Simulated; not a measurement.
Polarisabilities and homonuclear dispersion coefficients (atomic units). Calculated with a radial shooting solver on a logarithmic mesh with Libxc functionals: scalar-relativistic Kohn-Sham, LDA (Slater exchange, VWN5 correlation), spin-unpolarised, spherical densities, finite nucleus; Fermi nuclear charge, rms radius of each element as measured or else 0.836 A^(1/3) + 0.57 fm. Response by self-consistent Sternheimer equations with the Hartree and adiabatic LDA kernel, the relativistic mass of each level held fixed and spin-orbit coupling left out. For heavy and open-shell atoms this level of theory can miss by tens of per cent. "Uncoupled" leaves out the induced potential. Quadrupole and octupole values are given only where no p, d or f shell is open.

Ne: configuration [Ne]; alpha1 (bohr^3) 3.055; alpha1, uncoupled 3.488; alpha2 (bohr^5) 9.678; alpha3 (bohr^7) 65.28; C6 7.403; C8 114.8; recommended alpha1 2.6611 +/- 3e-05
Po: configuration [Hg] 6p4; alpha1 (bohr^3) 49.04; alpha1, uncoupled 77.33; recommended alpha1 44 +/- 4
Mn+: configuration [Ar] 3d5 4s1; alpha1 (bohr^3) 27.36; alpha1, uncoupled 40.85; C6 144.0
Ti: configuration [Ar] 3d2 4s2; alpha1 (bohr^3) 93.52; alpha1, uncoupled 180.6; C6 1052; recommended alpha1 87 +/- 10
At: configuration [Hg] 6p5; alpha1 (bohr^3) 41.50; alpha1, uncoupled 67.88; C6 514.6; recommended alpha1 42 +/- 4
Pm: configuration [Xe] 4f5 6s2; alpha1 (bohr^3) 177.9; alpha1, uncoupled 426.4; C6 2868; recommended alpha1 200 +/- 20

Recommended values: Schwerdtfeger and Nagle, table of static dipole polarisabilities (2023 update), measured or computed.

Beside tabulated values, note that spin-unpolarised runs miss the spin-polarisation part of the exchange energy of open shells.

Timing: 6 timed runs behind this took 0.33 to 3.2 s of wall time each (median 0.91 s), on one thread (processor not recorded).
